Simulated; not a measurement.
`FC1=CB1[SiH3]` + `[OH][Al]([F])[F]` → `[F][Al]([F])[O][SiH3]` + `FC1=CB1`  (cleavage of the Si–B bond)

Calculated with an electronic-structure code (gas phase, PBE0-D4/def2-TZVP geometries, no zero-point term in ΔE). CBS: MP2 limit from def2 TZ/QZ plus the TZ coupled-cluster correction, frozen cores. Functionals use def2-TZVPP. One conformer a species, not always the lowest.

`FC1=CB1[SiH3]`:

```xyz
9

F     0.628    2.109   -2.006
C     0.644    1.317   -0.964
C     1.351    1.118    0.145
B     0.182    0.221   -0.114
Si   -1.007   -1.273    0.439
H     2.198    1.467    0.717
H    -1.562   -1.996   -0.736
H    -0.290   -2.251    1.300
H    -2.144   -0.711    1.220
```

`[OH][Al]([F])[F]`:

Z-matrix (Å, degrees):
```
Al
O 1 1.674
F 1 1.638 2 122.4
F 1 1.633 2 119.1 3 180.0
H 2 0.955 1 123.7 3 -0.0
```

`[F][Al]([F])[O][SiH3]`:

```xyz
8

F    -1.260   -2.436    1.277
Al   -0.757   -0.886    1.406
F    -0.948   -0.140    2.847
O    -0.077   -0.098    0.118
Si    0.604    0.705   -1.126
H     1.394   -0.238   -1.958
H     1.502    1.769   -0.607
H    -0.460    1.323   -1.957
```

`FC1=CB1`:

Z-matrix (Å, degrees):
```
C
C 1 1.334
B 1 1.457 2 64.3
F 1 1.311 2 138.8 3 -180.0
H 2 1.081 1 143.1 3 180.0
H 3 1.181 1 155.7 2 -180.0
```

```csv
level,ΔE (kJ/mol)
PBE,-85.1
RPA@PBE/def2-TZVPP,-106.2
```

(1) What does CCSD(T)/CBS give? (An estimate is asked.)

Largest T1 diagnostic among the species: 0.013.

Results:

(1) The calculation gave: -107.9 kJ/mol. The listed levels differ from it by 22.8, 1.7 kJ/mol.

From PBE to PBE0 (25 % exact exchange), in def2-TZVPP and without D4, ΔE moves by −9.4 kJ/mol. In def2-TZVPP, CCSD(T) changes the Hartree–Fock value by +30.4 kJ/mol (the triples alone add +4.5 kJ/mol) and MP2 changes it by +25.6 kJ/mol.

CCSD(T)/CBS has its own doubt, a few kJ/mol and more with outer-core shells, so smaller differences from it don't rank the levels.

Wall-clock times of runs on species here (5 to 9 atoms): PBE0-D4/def2-TZVPP single point (4 runs), 0.7 to 4.8 s each on 2 threads; PBE0-D4/def2-TZVP relaxation (4 runs), 4.6 to 29 s each on 2 threads; CCSD(T)/def2-TZVPP single point (4 runs), 3.8 s to 2.1 min each on 2 threads, plus one NVIDIA H100 GPU for one of the runs; PBE0-D4/def2-TZVP vibrational analysis (4 runs), 20 s to 2.9 min each on 2 threads. They ran on various AMD EPYC and Arm Neoverse processors (where recorded). Some hosts and some GPUs were shared, so the times are rough. The program was a development build.
